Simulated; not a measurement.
C2H8GaN, SMILES `C[N](C)[GaH2]`, relaxed with RKS PBE0-D4/def2-TZVP from a GFN2-xTB geometry. The force threshold is 0.005 eV/Å; the program also tests the step.

Total charge 0; spin multiplicity 1.

Start:

```xyz
12

C    -1.108   -0.196   -0.869
N     0.014   -0.038    0.035
C     0.739    1.205   -0.141
Ga    0.468   -1.283    1.284
H    -1.588   -1.158   -0.662
H    -1.848    0.603   -0.732
H    -0.782   -0.184   -1.917
H     0.090    2.074    0.027
H     1.161    1.283   -1.151
H     1.559    1.235    0.584
H    -0.393   -2.573    1.350
H     1.688   -0.968    2.192
```

| step | energy (eV) | largest force (eV/Å) | largest move (Å) |
| --- | --- | --- | --- |
| 1 | -56062.4507 | 0.537 | 0.000 |
| 2 | -56062.4652 | 0.256 | 0.025 |
| 3 | -56062.4673 | 0.022 | 0.013 |
| 4 | -56062.4674 | 0.007 | 0.002 |
| 5 | -56062.4674 | 0.010 | 0.002 |
| 6 | -56062.4674 | 0.001 | 0.001 |

End:

```xyz
12

C    -1.091   -0.198   -0.856
N     0.018   -0.050    0.050
C     0.729    1.188   -0.135
Ga    0.473   -1.296    1.296
H    -1.605   -1.146   -0.687
H    -1.826    0.612   -0.731
H    -0.762   -0.174   -1.905
H     0.074    2.058    0.022
H     1.138    1.272   -1.153
H     1.562    1.265    0.568
H    -0.419   -2.576    1.344
H     1.709   -0.956    2.187
```

Run time 25 s (4 threads of an Arm Neoverse V1 on a shared host); peak host memory 0.5 GiB.
